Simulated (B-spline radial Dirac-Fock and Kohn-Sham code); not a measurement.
## Ac: K-LL lines in intermediate coupling

System: atomic actinium, [Rn] 5f2 6d1 (not the ground configuration).

Level of theory: ΔSCF Dirac-Fock with Breit, self-energy and vacuum polarisation, finite nucleus, configuration average; an atomic code on a B-spline grid. The two-hole levels come from diagonalising the Coulomb interaction among the jj configurations; intensities are independent-particle Coulomb rates. Kinetic energies are from the vacuum level. No correlation. Open outer shells are spectators and are not coupled to the holes. The rates lack the Breit term, which in heavy atoms raises K-L1L1 and K-L1L2. Labels follow the leading weight; the literature often keeps the label of the LS limit.

```
kinetic energy (eV)  J  leading jj holes (weight)  leading LS term (weight)
            66748.2  0                L1L1 (1.00)                ¹S0 (1.00)
            67519.9  1                L1L2 (1.00)                ³P1 (0.64)
            67572.2  0                L1L2 (1.00)                ³P0 (1.00)
            68200.5  0                L2L2 (1.00)                ³P0 (0.66)
            70713.2  1                L1L3 (1.00)                ¹P1 (0.64)
            70817.6  2                L1L3 (1.00)                ³P2 (1.00)
            71476.0  2                L2L3 (1.00)                ¹D2 (0.67)
            71507.3  1                L2L3 (1.00)                ³P1 (1.00)
            74669.2  0                L3L3 (1.00)                ¹S0 (0.66)
            74732.4  2                L3L3 (1.00)                ³P2 (0.67)
```

The intensity is shared as follows: 71476.0 eV 32.7 %, 67519.9 eV 21.1 %, 66748.2 eV 14.9 %, 70713.2 eV 11.1 %, 74732.4 eV 9.7 %, 67572.2 eV 3.6 %, 70817.6 eV 3.1 %, 68200.5 eV 2.4 %, 74669.2 eV 1.1 %, 71507.3 eV 0.2 %.

The strongest line, by its leading LS label ¹D2, lies at 71476.0 eV. The mean weight of the leading component is 1.00 in jj and 0.79 in LS coupling, so jj labels describe these levels better.

Values without a named source are computed, but for edge energies of neutral atoms, which are taken from tables.
